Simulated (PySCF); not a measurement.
Species: C₂H₃BN₂O₂S.
Bonds: O1–B2, B2–O3, B2–C4, C4–N5 (aromatic), N5–C6 (aromatic), C6–S7 (aromatic), S7–N8 (aromatic), C4–N8 (aromatic). Hydrogens: H9 on O1; H10 on O3; H11 on C6.

Theory: PySCF, PBE0-D3(BJ)/def2-SVP geometry optimisation, gas phase.

(1) List the bond lengths, angles and torsions at this level.

## Answers

(1) 
| bond | length (Å) |
| --- | --- |
| O1–B2, B2–O3 | 1.352 |
| B2–C4 | 1.585 |
| C4–N5 | 1.369 |
| N5–C6 | 1.298 |
| C6–S7 | 1.722 |
| S7–N8 | 1.654 |
| C4–N8 | 1.321 |
| O1–H9, O3–H10 | 0.966 |
| C6–H11 | 1.093 |

Bonds in one row agree within 0.01 Å and their mean is given. A selection of angles:
| angle | degrees |
| --- | --- |
| O1–B2–O3 | 121.7 |
| O1–B2–C4 | 117.9 |
| O3–B2–C4 | 120.4 |
| B2–C4–N5 | 125.7 |
| B2–C4–N8 | 116.4 |
| N5–C4–N8 | 117.9 |
| C4–N5–C6 | 109.3 |
| N5–C6–S7 | 112.5 |
| C6–S7–N8 | 91.4 |
| C4–N8–S7 | 108.9 |
| H9–O1–B2 | 109.6 |
| H10–O3–B2 | 111.6 |

Dihedral angles: O1–B2–C4–N5 179° (antiperiplanar); H9–O1–B2–O3 180° (antiperiplanar); H10–O3–B2–O1 0° (synperiplanar).

The 8 heavy atoms lie in one plane (0.005 Å rms). B2 (three-coordinate boron) is planar (angles 121.7°, 120.4° and 117.9°, sum 360.0°, 0.00 Å off the plane of its three neighbours). The 5-membered ring C4–N5–C6–S7–N8 has internal angles of 91.4° to 117.9°; it is planar, 0.00 Å rms from its mean plane, widest ring torsion 0°. N5 (pyridine-type nitrogen) is bent (angle 109.3°). H9 on O1 lies 2.27 Å from N8, 4 bonds away (angle at H 114°; Bondi radii sum to 2.75 Å). S7 (ring sulfur) is bent (angle 91.4°). The 3 C–N bonds span 1.298 Å (N5–C6, aromatic) to 1.369 Å (C4–N5, aromatic), a spread of 0.071 Å.

Point group: Cs (every atom within 0.08 Å of its image). Stationary, but not proved a minimum. The numbers are those of one conformer (H–O1–B2–O3 180°, O1–B2–O3–H 0°).

The PBE0-D3(BJ)/def2-SVP geometry optimisation behind this (11 atoms in its input) needed 60 s of wall time on one thread (processor not recorded).
